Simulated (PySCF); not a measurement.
# Simulated absorption spectrum

Compound: CH₈OP₂Si₂.
SMILES with atom numbers: `[CH3:1][O:2][SiH:3]1[PH:4][SiH2:5][PH:6]1` (hydrogens: H7, H8, H9 on C1; H10 on Si3; H11 on P4; H12, H13 on Si5; H14 on P6)

Method used: TDDFT PBE0/def2-SVPD, vertical, gas phase, core orbitals frozen in the response (PySCF 2.14.0, density-fitted response routines). One conformer (not necessarily the lowest) at the GFN2-xTB geometry, without solvent, vibrations or thermal averaging.

Broadening: Gaussians 0.4 eV wide at half height, area fixed by f = 4.319×10⁻⁹ ∫ε dν̃. The cross-section is σ = 3.8235×10⁻²¹ ε cm², given in Mb (10⁻¹⁸ cm²). The width is an assumption, not a result. The curve ends short of the highest state used, and states not computed would add to its high-energy end.

```json
{"λ (nm)": "211.4", "σ (Mb)": "0.97"}
{"λ (nm)": "215.5", "σ (Mb)": "0.81"}
{"λ (nm)": "219.5", "σ (Mb)": "0.76"}
{"λ (nm)": "223.6", "σ (Mb)": "0.83"}
{"λ (nm)": "227.7", "σ (Mb)": "0.92"}
{"λ (nm)": "231.7", "σ (Mb)": "1.03"}
{"λ (nm)": "235.8", "σ (Mb)": "1.27"}
{"λ (nm)": "239.8", "σ (Mb)": "1.50"}
{"λ (nm)": "243.9", "σ (Mb)": "1.53"}
{"λ (nm)": "248.0", "σ (Mb)": "1.28"}
{"λ (nm)": "252.0", "σ (Mb)": "0.89"}
{"λ (nm)": "256.1", "σ (Mb)": "0.53"}
{"λ (nm)": "260.1", "σ (Mb)": "0.30"}
{"λ (nm)": "264.2", "σ (Mb)": "0.17"}
{"λ (nm)": "268.2", "σ (Mb)": "0.10"}
{"λ (nm)": "272.3", "σ (Mb)": "0.07"}
{"λ (nm)": "276.4", "σ (Mb)": "0.04"}
{"λ (nm)": "280.4", "σ (Mb)": "0.02"}
{"λ (nm)": "284.5", "σ (Mb)": "0.01"}
{"λ (nm)": "288.5", "σ (Mb)": "0.01"}
{"λ (nm)": "292.6", "σ (Mb)": "0.00"}
{"λ (nm)": "296.7", "σ (Mb)": "0.00"}
{"λ (nm)": "300.7", "σ (Mb)": "0.00"}
{"λ (nm)": "304.8", "σ (Mb)": "0.00"}
```

(1) Where are the band maxima, and which computed states make them?

(2) On this curve, what absorbance would a 10⁻⁴ mol/L sample give at 280 nm over a 1 cm path?

(3) Coming from long wavelengths, where does ε first pass 100 L mol⁻¹ cm⁻¹?

(4) Does any computed singlet lie in the visible range?

Answers

(1) 242 nm (5.12 eV), ε about 410, made up of S3 (95%) (ε in L mol⁻¹ cm⁻¹; maxima over ε = 5, shares over 10%). At its high-energy end, 5.86 eV, the curve is still rising (ε about 250, from S5). The states used: S1 4.67 eV (f 0.0002); S2 4.83 eV (f 0.0002); S3 5.10 eV (f 0.0057); S4 5.49 eV (f 0.0028); S5 5.89 eV (f 0.0032); S6 6.17 eV (f 0.0002); S7 6.33 eV (f 0.014); S8 6.46 eV (f 0.024).

(2) 280 nm is 4.428 eV, where ε is about 6.3 L mol⁻¹ cm⁻¹, so A = ε c l ≈ 0.00063 (Beer–Lambert, with the gas-phase spectrum and the assumed width).

(3) At about 258 nm (4.80 eV), 0.13 eV above S1.

(4) No computed singlet lies in the visible range (380 to 750 nm); the lowest, at 266 nm, stands 1.41 eV above its violet end (3.26 eV).

On Arm Neoverse V1, one thread, no GPU, shared host, this took 28 s.
